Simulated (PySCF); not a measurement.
# Computed properties of C₄H₃BrClF, SMILES C=C=C(Cl)[C@H](F)Br

C4H3BrClF, SMILES C([C@H](F)Br)(=C=C)Cl. Geometry optimised at B3LYP-D3(BJ)/def2-SVP. The structure was generated by enumeration; whether it is a known compound was not checked. One conformer was computed; it need not be the lowest. All values are computed for the isolated molecule unless a solvent is named; none is compared with measurement here.

**Structure.** All 24 harmonic modes at B3LYP-D3(BJ)/def2-SVP (PySCF) are real, so it is a minimum. With heavy atoms numbered as in [CH2:1]=[C:2]=[C:3]([Cl:4])[C@H:5]([F:6])[Br:7], the shortest bond between them is C1–C2 at 1.306 Å and the longest C5–Br7 at 1.987 Å.

**Vibrations.** The strongest infrared lines (harmonic, unscaled, degenerate partners summed) lie at 1015 cm⁻¹ (113 km/mol, C 81 %, H 9 %), 1141 cm⁻¹ (100 km/mol, C 48 %, H 27 %, F 25 %), 697 cm⁻¹ (80 km/mol, C 73 %, H 22 %). The softest mode is at 47 cm⁻¹ and the zero-point energy is 36.4 kcal/mol.

**Electronic structure.** B3LYP/def2-TZVP (PySCF) places the frontier levels at -7.48 and -1.63 eV, a gap of 5.85 eV, and gives a dipole moment of 2.05 D and a mean polarisability of 85.8 bohr³. PBE/def2-TZVP (PySCF) at the same geometry gives -6.53 and -2.36 eV, so its gap is 1.68 eV narrower. An orbital gap is neither the optical nor the fundamental gap.

**Excitations.** TDA-PBE0/def2-SVPD (PySCF) has S1 at 4.72 eV (263 nm, f = 0.004, weak); the most intense of the 10 singlets computed lies at 5.76 eV (f = 0.13). T1 (TDA) is at 3.95 eV, 0.77 eV under S1. TDA-PBE/def2-SVPD (PySCF) puts S1 at 4.36 eV. No vertical singlet excitation falls in the visible range (under 3.1 eV).

**NMR.** GIAO shifts at KT2/pcSseg-1 (PySCF) (non-relativistic, atoms alike by connectivity averaged): ¹³C from 90.7 to 207.1 ppm against TMS; ¹H from 6.1 to 7.1 ppm against TMS; ¹⁹F at -167.0 ppm against CFCl3. Without spin–orbit terms, shifts of atoms bonded to Cl or Br come out too high.
